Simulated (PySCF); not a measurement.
# Two-component Hartree-Fock for No(77+) (nobelium, charge +77)

Start: [Ar] 3d7; 3d3/2 filled at m_j = -3/2, -1/2, +1/2, +3/2; 3d5/2 filled at m_j = +1/2, +3/2, +5/2. Calculated with PySCF 2.14 in an even-tempered Gaussian basis (15 s from 31 bohr⁻², ratio 2.8; 13 p from 40 bohr⁻², ratio 2.8; 8 d from 40 bohr⁻², ratio 2.8; 3 f from 130 bohr⁻², ratio 3): generalised Hartree-Fock with the X2C-1e Hamiltonian and a Gaussian nucleus; one run each with spin-orbit coupling (SO) switched off, then screened by Boettger's factors.

| spinor shell | electrons | ε, spin-free (eV) | ε, screened SO (eV) | weight of nominal j (screened SO) | rms radius, screened SO (bohr) |
| --- | --- | --- | --- | --- | --- |
| 1s1/2 | 2 | -156348.8 | -156189.7 | 1.000 | 0.0129 |
| 2s1/2 | 2 | -35385.5 | -35331.6 | 1.000 | 0.0523 |
| 2p1/2 | 2 | -29483.6 | -34416.1 | 1.000 | 0.0433 |
| 2p3/2 | 4 | -29483.6 | -27874.3 | 1.000 | 0.0541 |
| 3s1/2 | 2 | -13204.9 | -13188.7 | 1.000 | 0.131 |
| 3p1/2 | 2 | -11540.9 | -12809.6 | 1.000 | 0.124 |
| 3p3/2 | 4 | -11540.9 | -11109.8 | 1.000 | 0.144 |
| 3d3/2 | 4 | -10415.6 | -10600.5 | 0.999 | 0.122 |
| 3d5/2 | 3 | -10415.6 | -10279.8 | 0.999 | 0.127 |

```tsv
quantity	spin-free	screened SO
E (hartree)	-30037.85397	-30221.28254
M_J	9/2	9/2
⟨J²⟩	24.750	24.750
⟨L²⟩	12.000	16.923
⟨S²⟩	3.750	2.567
```

Each row is a mean over spinors that exchange with the open shell spreads, by up to 58.470 eV (3p3/2).

Breit and QED terms are absent; they matter most for the inner s and p1/2 levels.

Densities and radii are taken from the X2C orbitals without a picture-change correction, which distorts them close to the nucleus.

Without spin-orbit coupling the j labels of p, d and f shells carry no meaning; the spin-free column gives the mean over the occupied spinors of each nl shell.

Time and hardware: of two timed runs behind this, the shorter needed 7.5 s of wall time and the longer 14 s, on one thread of Arm Neoverse V1. The hosts were shared with other jobs. Work shared with other runs, such as the integrals, isn't counted.
